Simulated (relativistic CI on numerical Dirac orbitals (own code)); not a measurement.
**Rg⁴⁴⁺: sensitivity of the levels to the model**

Base calculation: Dirac-Coulomb-Breit CI, separate exchange-only KLI orbitals for each configuration, a model potential for QED, unscaled Slater integrals.

Configuration list (outside the closed core [Kr] 4d10): 4f14 5s2 5p5, 4f14 5s2 5p4 5d, 4f14 5s 5p6, 4f14 5s2 5p4 5f, 4f14 5s 5p5 5d, 4f14 5s2 5p4 5g, 4f14 5s 5p5 5f, 4f14 5s2 5p3 5d 5f, 4f14 5s 5p5 5g, 4f14 5s2 5p4 6s, 4f13 5s2 5p6, 4f14 5s 5p4 5d2, 4f14 5p6 5d. Double excitations out of closed p, d and f shells are left out; levels of such configurations are missing from the list, as are those of other unlisted configurations, and high levels can miss mixing partners.

Variants: (1) non-relativistic limit; (2) one mean potential for all configurations. Shifts of the energy above 4f14 5s2 5p5 2P°_3/2, in eV, for the lowest level and the first level of each name with at least 55 % of one term (blank where a level changes its place among those of its configuration and J or its character, or is not in the variant):

| Level | Base | Δ(1) | Δ(2) |
| --- | --- | --- | --- |
| 4f14 5s2 5p5 2P°_3/2 | 0.000 | 0.000 | 0.000 |
| 4f14 5s2 5p4 5d 2D_3/2 | 171.161 |  | -0.201 |
| 4f14 5s2 5p4 5d 4F_9/2 | 201.061 | -55.059 | -0.198 |
| 4f14 5s2 5p4 5d 2P_1/2 | 205.108 | -58.681 | -0.198 |
| 4f14 5s2 5p4 5d 2D_5/2 | 212.685 |  | -0.200 |
| 4f14 5s2 5p5 2P°_1/2 | 246.289 | -246.289 | -0.040 |
| 4f14 5s 5p6 2S_1/2 | 360.861 | -276.386 | -0.132 |
| 4f14 5s2 5p4 5d 4D_1/2 | 400.797 |  | -0.192 |
| 4f14 5s2 5p4 5d 2G_7/2 | 409.054 |  | -0.194 |
| 4f14 5s2 5p4 5f 4D°_1/2 | 416.019 | -52.596 | -0.359 |
| 4f14 5s2 5p4 5f 4G°_11/2 | 425.793 | -66.157 | -0.360 |
| 4f14 5s2 5p4 5f 2F°_7/2 | 433.282 |  | -0.356 |
| 4f14 5s2 5p4 5d 2G_9/2 | 449.171 | -297.825 | -0.193 |
| 4f14 5s2 5p4 6s 4P_5/2 | 513.205 |  | -0.581 |

At this charge energies of transitions that change n are usually good to better than 1 %, and those within a shell (Δn = 0) to a few per cent.

Ionisation energy from the two ground configurations alone: base 1816.02 eV.

LS names give the leading component of a level, which can be under half, so a name can repeat, a term be missing and a line seem to break the LS rules.

Time and hardware: 3 timed runs behind this took 0.95 to 1.8 s of wall time each, on one thread of AMD EPYC 7R43 (Zen 3). The hosts were shared with other jobs.
